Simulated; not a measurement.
Two structures of CH₆FNOSi, closed shell, reached by relaxing down either side of one saddle point (PBE0-D4/def2-TZVP). Energies are electronic, without zero-point energy. Basis: def2-TZVPP and def2-QZVPP; cores frozen in the correlated methods. Extrapolation: Hartree–Fock as exp(−7.88 √X), correlation as X^−2.97. First:

```xyz
11
angstrom
H -0.7492 -1.0492 -1.5408
O -0.3733 -1.2395 -0.6502
C -0.0387 -0.0938 -0.0719
Si 0.7082 -0.3099 1.6678
N -0.2257 1.0140 -0.6793
H -0.8488 0.7389 -2.0596
F -1.2058 0.1638 -2.7826
H 1.9413 -1.1240 1.5622
H -0.2864 -0.9799 2.5374
H 1.0162 1.0520 2.1694
H 0.0625 1.8276 -0.1524
```

Second:

```xyz
11
angstrom
H -0.9597 -0.9035 -2.0485
O -0.3654 -1.2178 -0.6417
C -0.0459 -0.1668 -0.0783
Si 0.7149 -0.2910 1.6792
N -0.2115 1.0333 -0.6473
H -0.6147 1.0856 -1.5772
F -1.2700 -0.4311 -2.8316
H 1.9494 -1.1008 1.5726
H -0.2836 -0.9516 2.5498
H 1.0308 1.0692 2.1928
H 0.0558 1.8745 -0.1695
```

Q: Which bonds change from the first to the second?

A: CH₅NOSi ([NH][C]([OH])[SiH3]) + HF → CH₅NOSi ([NH2][C]([O])[SiH3]) + HF; bonds formed: H1–F7, N5–H6; bonds broken: H1–O2, H6–F7.

Q: Give the saddle point's structure and its height above each. (An estimate is asked for; the value comes from the calculation.)

A: By the calculation: 0.222 eV above the first and 0.603 eV above the second (CCSD(T) at an estimated basis limit (MP2 extrapolated from triple and quadruple zeta, plus CCSD(T) − MP2 in triple zeta)).
H1  (-0.784, -0.934, -1.635)
O2  (-0.395, -1.223, -0.697)
C3  (-0.055, -0.122, -0.102)
Si4  (0.696, -0.309, 1.640)
N5  (-0.240, 1.005, -0.713)
H6  (-0.727, 0.777, -1.791)
F7  (-1.146, -0.009, -2.618)
H8  (1.930, -1.118, 1.525)
H9  (-0.303, -0.979, 2.503)
H10  (0.999, 1.056, 2.137)
H11  (0.027, 1.857, -0.247)
(Å)

The T1 diagnostic stays at or below 0.016.

Labels in which every atom is bracketed show which atoms are joined, not bond orders.

For scale, one of the runs: CCSD(T)/def2-TZVPP, 250 basis functions, launched by `dft run in.yaml --threads 8 --pin off --events-out ev --progress --plain --max-ram 19148MiB`. Hardware: 8 CPU threads of an Arm Neoverse V1, shared host. Wall time 110 s; peak host memory 5.6 GiB.
